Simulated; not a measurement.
Task: Coulomb parameter of the 4f shell of the gadolinium ion Gd2+ in the model configuration [Xe] 4f5.5 5d1 6p1.5, as a second difference U = [E(n + 0.5) + E(n - 0.5) - 2 E(n)] / (0.5)^2 with all orbitals relaxed. "Bare": the charge of the atom changes with n. "Screened": the 6p shell takes up the change at fixed total charge, which measures U(4f,4f) + U(6p,6p) - 2 U(4f,6p). Method: scalar-relativistic Kohn-Sham, PBE, spin-unpolarised, spherical densities, point nucleus; computed with a radial shooting solver on a logarithmic mesh with Libxc functionals. Estimate both.

Result: U(bare) = 19.203 eV, U(screened by 6p) = 10.174 eV, against the Slater integral F0(4f,4f) = 31.852 eV with frozen orbitals.

Timing: 5 timed runs behind this took 0.21 to 0.22 s of wall time each (median 0.21 s), on one thread (processor not recorded).
